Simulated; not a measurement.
Cost against result

Saddle point of CH6BCl2N, closed shell (CH₄BCl₂N ([CH3][NH][B]([Cl])[Cl]) + H₂ → BHCl₂ ([Cl][BH][Cl]) + CH₅N ([CH3][NH2]) (still joined by a long B–N bond); bonds formed: B1–H7, N2–H6; bonds broken: H6–H7; bonds weakened to dative contacts: B1–N2), PBE0-D4/def2-TZVP structure:

```
11
angstrom
B 0.1356 0.8917 0.7996
N 0.4003 -0.4419 0.0940
C -0.2072 -0.7733 -1.1814
Cl -0.6738 2.1921 -0.1409
Cl 1.4882 1.3685 1.8865
H -0.4859 -0.3138 1.1862
H -0.8610 0.4475 1.6823
H 1.3437 -0.7799 0.2145
H -0.0847 -1.8382 -1.3862
H -1.2759 -0.5555 -1.1479
H 0.2207 -0.1973 -2.0069
```

Barriers are electronic and count from the start structure reached by relaxing down the imaginary mode.

Program: an electronic-structure code. Basis: as named in each row. Cores are frozen in the correlated methods. B3LYP uses VWN-RPA correlation. Extrapolation: Hartree–Fock as exp(−7.88 √X), correlation as X^−2.97.

Times are rough, for one single point on 8 threads of a shared host (Arm Neoverse V1).

The estimate by CCSD(T) at an estimated basis limit (MP2 extrapolated from triple and quadruple zeta, plus CCSD(T) − MP2 in triple zeta) is 1.975 eV.

| method | basis | time (s) | barrier (eV) | method less estimate |
| --- | --- | --- | --- | --- |
| HF | STO-3G | under 1 | 3.400 | 1.425 |
| PBE-D4 | STO-3G | under 1 | 2.511 | 0.536 |
| SPW92 | def2-SVP | under 1 | 1.230 | -0.745 |
| B3LYP-D4 | 6-31G | under 1 | 2.163 | 0.188 |
| PBE-D4 | def2-SVP | under 1 | 1.606 | -0.369 |
| PBE0-D4 | def2-SVP | under 1 | 1.682 | -0.293 |
| SPW92 | def2-TZVPP | under 1 | 1.321 | -0.654 |
| PBE-D4 | def2-TZVPP | 1 | 1.700 | -0.275 |
| BLYP-D4 | def2-TZVPP | 1 | 1.972 | -0.003 |
| B3LYP-D4 | def2-TZVPP | 2 | 2.003 | 0.028 |
| BHLYP-D4 | def2-TZVPP | 2 | 2.109 | 0.134 |
| PBE0-D4 | def2-TZVPP | 2 | 1.770 | -0.204 |
| CAM-B3LYP-D4 | def2-TZVPP | 2 | 1.981 | 0.007 |
| wB97M-V | def2-SVP | 2 | 1.788 | -0.186 |
| r2SCAN-D4 | def2-TZVPP | 3 | 1.813 | -0.162 |
| CCSD(T) | def2-SVP | 3 | 2.021 | 0.046 |
| r2SCAN0-D4 | def2-TZVPP | 3 | 1.853 | -0.122 |
| B2PLYP | def2-TZVPP | 3 | 2.027 | 0.052 |
| RPA on PBE | def2-TZVPP | 3 | 2.016 | 0.041 |
| PBE-QIDH | def2-TZVPP | 3 | 1.858 | -0.117 |
| wB97X-V | def2-TZVPP | 4 | 1.923 | -0.051 |
| wB97M-V | def2-TZVPP | 5 | 1.935 | -0.040 |
| B97M-V | def2-TZVPP | 6 | 1.930 | -0.044 |
| MP2 | def2-QZVPP | 13 | 1.933 | -0.042 |
| CCSD(T) | def2-TZVPP | 93 | 1.994 | 0.020 |

All methods are single points on the PBE0-D4 structures.

T1 diagnostic: at most 0.011.

Labels in which every atom is bracketed show which atoms are joined, not bond orders.
